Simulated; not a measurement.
The numbers below are computed, except where a source is named.
All-electron atom: At LXXVIII in [He] 2s2 2p4 (the NIST ground configuration).

Level of theory: scalar-relativistic Kohn-Sham, LDA (Slater exchange, VWN5 correlation), spin-polarised, spherical densities, finite nucleus; open shells are filled with parallel spins first (spin-orbit coupling, left out, can overturn this in heavy ions); Fermi nuclear charge, rms radius 5.5391 fm (a radial shooting solver on a logarithmic mesh with Libxc functionals).

Energy parts (hartree):
part                       energy
total                 -13444.9510
kinetic                16252.8334
electron-nucleus      -30231.0142
Hartree                  657.5209
exchange-correlation    -124.2911

Orbitals (lengths in bohr, moments of r in powers of bohr):
orbital  occ.  eigenvalue (hartree)       <r^4>      <r>
1s up       1             -3832.439   2.934e-07  0.01528
1s down     1             -3830.838   2.931e-07  0.01527
2s up       1             -922.6809  0.00003766  0.06291
2s down     1             -920.3513  0.00003783  0.06297
2p up       3             -831.2279  0.00003070  0.05709
2p down     1             -828.5551  0.00003090  0.05717

The highest occupied level is 2p down at -22546 eV. The spin density at the nucleus is -449 e/bohr^3 (1s -1066, 2s 617). The electron density at the nucleus is 3.679e+06 e/bohr^3 (large components only). Summed over all electrons, <r^2> = 0.02592 bohr^2, which gives a Langevin (diamagnetic) susceptibility term of -0.0205 x 10^-6 cm^3/mol. Spin moment in Bohr magnetons: 2. For comparison, the ionisation energy in NIST's Atomic Spectra Database is 22030 eV (theoretical). In exact Kohn-Sham theory the highest level is minus the ionisation energy, but local and semilocal functionals leave it too shallow, through self-interaction and a potential that decays too fast; potentials with the right tail come closer.

The calculation behind this took 0.08 s on one thread (processor not recorded).
